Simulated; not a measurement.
Species: Es15+. Configuration: [Hg] 6p4 (not the ground configuration).

All-electron calculation, Dirac Kohn-Sham, PBE, spin-unpolarised, spherical densities, finite nucleus; open shells fill j = l - 1/2 first; Fermi nuclear charge, rms radius 5.85 fm (estimated from 0.836 A^(1/3) + 0.57 fm). Program: a radial shooting solver on a logarithmic mesh with Libxc functionals.

Energy parts (eV):
| part | energy |
|---|---|
| total | -922538.37 |
| kinetic | 1179796.91 |
| electron-nucleus | -2401290.18 |
| Hartree | 313561.59 |
| exchange-correlation | -14606.69 |

Orbitals (lengths in bohr, moments of r in powers of bohr):
1s1/2: occ. 2; eigenvalue (eV) -138899.3; <1/r> 140.5; small-component weight 1.51e-01
2s1/2: occ. 2; eigenvalue (eV) -26949.16; <1/r> 36.18; small-component weight 3.62e-02
2p1/2: occ. 2; eigenvalue (eV) -26101.19; <1/r> 36.23; small-component weight 3.65e-02
2p3/2: occ. 4; eigenvalue (eV) -20553.44; <1/r> 24.82; small-component weight 2.98e-02
3s1/2: occ. 2; eigenvalue (eV) -7197.134; <1/r> 13.04; small-component weight 1.26e-02
3p1/2: occ. 2; eigenvalue (eV) -6801.092; <1/r> 12.97; small-component weight 1.26e-02
3p3/2: occ. 4; eigenvalue (eV) -5498.162; <1/r> 9.942; small-component weight 1.06e-02
3d3/2: occ. 4; eigenvalue (eV) -4872.873; <1/r> 9.844; small-component weight 1.05e-02
3d5/2: occ. 6; eigenvalue (eV) -4620.667; <1/r> 9.283; small-component weight 1.00e-02
4s1/2: occ. 2; eigenvalue (eV) -2139.607; <1/r> 5.606; small-component weight 4.71e-03
4p1/2: occ. 2; eigenvalue (eV) -1955.369; <1/r> 5.502; small-component weight 4.61e-03
4p3/2: occ. 4; eigenvalue (eV) -1602.066; <1/r> 4.464; small-component weight 3.86e-03
4d3/2: occ. 4; eigenvalue (eV) -1310.418; <1/r> 4.292; small-component weight 3.64e-03
4d5/2: occ. 6; eigenvalue (eV) -1247.222; <1/r> 4.095; small-component weight 3.47e-03
4f5/2: occ. 6; eigenvalue (eV) -863.8127; <1/r> 3.858; small-component weight 3.13e-03
4f7/2: occ. 8; eigenvalue (eV) -846.2804; <1/r> 3.784; small-component weight 3.06e-03
5s1/2: occ. 2; eigenvalue (eV) -722.0598; <1/r> 2.576; small-component weight 1.67e-03
5p1/2: occ. 2; eigenvalue (eV) -645.2260; <1/r> 2.474; small-component weight 1.58e-03
5p3/2: occ. 4; eigenvalue (eV) -550.0419; <1/r> 2.094; small-component weight 1.32e-03
5d3/2: occ. 4; eigenvalue (eV) -434.6604; <1/r> 1.912; small-component weight 1.14e-03
5d5/2: occ. 6; eigenvalue (eV) -419.3974; <1/r> 1.841; small-component weight 1.08e-03
5f5/2: occ. 0; eigenvalue (eV) -284.1161; <1/r> 1.543; small-component weight 7.99e-04
5f7/2: occ. 0; eigenvalue (eV) -280.8785; <1/r> 1.521; small-component weight 7.82e-04
6s1/2: occ. 2; eigenvalue (eV) -313.4926; <1/r> 1.286; small-component weight 6.12e-04
6p1/2: occ. 2; eigenvalue (eV) -283.3888; <1/r> 1.218; small-component weight 5.64e-04
6p3/2: occ. 2; eigenvalue (eV) -254.8567; <1/r> 1.074; small-component weight 4.88e-04
6d3/2: occ. 0; eigenvalue (eV) -210.3990; <1/r> 0.9640; small-component weight 4.13e-04
6d5/2: occ. 0; eigenvalue (eV) -205.7904; <1/r> 0.9392; small-component weight 4.00e-04
7s1/2: occ. 0; eigenvalue (eV) -175.6065; <1/r> 0.7535; small-component weight 2.91e-04

The highest occupied level is 6p3/2 at -254.86 eV. The configuration is held as typed, so some empty levels lie below it. The density falls to 0.001 e/bohr^3 at r = 2.37 bohr.

The calculation behind this needed 0.25 s (wall time) on one thread (processor not recorded).
